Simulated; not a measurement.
`CBC(Cl)Br` + `N[SiH]1C=N1` → `CB[Si]1(N)C=N1` + `ClCBr`  (formal exchange of groups at a B–C bond)

Isolated molecules relaxed with PBE0-D4/def2-TZVP; ΔE leaves out vibrations. CCSD(T)/CBS is the MP2 limit (def2-TZVPP, def2-QZVPP) plus CCSD(T) − MP2 in def2-TZVPP, frozen cores. DFT in def2-TZVPP. For Br outer-core shells are correlated without core-valence functions, which leaves a few kJ/mol of doubt a bond. Scalar relativity is left out up to krypton. Each species was taken in one conformer, which may not be the lowest. Close contacts that the SMILES don't draw, and that count in the energies: Br···B 2.46 Å in `CBC(Cl)Br`.

Q: Is it downhill or uphill in electronic energy at CCSD(T)/CBS, and by how much? (Estimate.)

A: Computed: Uphill: ΔE = +35.6 kJ/mol.

Q: What do these levels give: PBE-D4, ωB97M-V, B2PLYP, PBE, r2SCAN, HF/def2-TZVPP, MP2/def2-TZVPP, SCS-MP2/def2-TZVPP, CCSD/def2-TZVPP, MP2/def2-QZVPP, HF/CBS(def2), MP2/CBS(def2)? (Estimate.)

A: The calculation gave: PBE-D4 19.6, ωB97M-V 37.6, B2PLYP 30.2, PBE 17.2, r2SCAN 26.9, HF/def2-TZVPP 31.2, MP2/def2-TZVPP 44.5, SCS-MP2/def2-TZVPP 40.2, CCSD/def2-TZVPP 34.5, MP2/def2-QZVPP 45.0, HF/CBS(def2) 31.2, MP2/CBS(def2) 45.4 kJ/mol.

Largest T1 diagnostic among the species: 0.018.

From PBE to PBE0 (25 % exact exchange), in def2-TZVPP and without D4, ΔE moves by +7.7 kJ/mol. The D4 term adds +4.1 kJ/mol with B3LYP and +1.8 kJ/mol with PBE0; it sums over pairs of atoms, weighted by their polarisabilities, and B3LYP, whose exchange is more repulsive, gets the larger term.

B3LYP here is the variant with VWN-RPA as its local correlation; programs differ in this.

Wall times of runs on species here (5 to 13 atoms): PBE-D4/def2-TZVPP single point (4 runs), 0.85 to 3 s each; B97M-V/def2-TZVPP single point (2 runs), 3.3 to 7.5 s each; PBE0-D4/def2-TZVP relaxation (4 runs), 7 s to 1.9 min each; CCSD(T)/def2-TZVPP single point (4 runs), 4.9 s to 14 min each. They ran on 2 to 4 threads of Arm Neoverse V1 or Arm Neoverse V2. The hosts were shared, so the times are rough. The program was a development build.
